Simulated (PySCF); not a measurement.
Cartesian coordinates in Å; atom numbers follow the order of the lines, from 1:
```xyz
11

Cu    0.948   -0.288   -1.924
S     0.845   -0.281    0.269
C    -0.618   -1.277    0.644
C     0.236    1.375    0.668
H    -1.485   -0.942    0.058
H    -0.834   -1.222    1.721
H    -0.374   -2.313    0.376
H    -0.661    1.617    0.082
H     0.023    1.441    1.744
H     1.038    2.080    0.412
Cl    0.980   -0.276   -4.020
```

Geometry: PBE0-D3(BJ)/def2-SVP; GIAO absolute shieldings from PySCF 2.14, gas phase, non-relativistic, averaged over equivalent atoms.

At PBE0/pcSseg-1 (pcSseg-2 on Cu) (185 basis functions, 27 s wall time on 1 thread of an Arm Neoverse V2, shared host):
```csv
atoms,σ (ppm)
Cu1,1138.4
S2,594.0
C3/C4,160.0
H5/H6/H7/H8/H9/H10,28.95
Cl11,1089.7
```

Q: Predict the values at B3LYP/pcSseg-1 (pcSseg-2 on Cu) on the same geometry.

A: 
```tsv
atoms	σ at B3LYP/pcSseg-1 (pcSseg-2 on Cu)	change
Cu1	1100.1	-38.3
S2	559.9	-34.1
C3/C4	153.7	-6.3
H5/H6/H7/H8/H9/H10	29.05	+0.10
Cl11	1074.6	-15.1
```

The largest change is at Cu1 (Cu bonded to Cl, S). Cost: 185 basis functions, 16 s wall time on 1 thread of an Arm Neoverse V2, shared host.
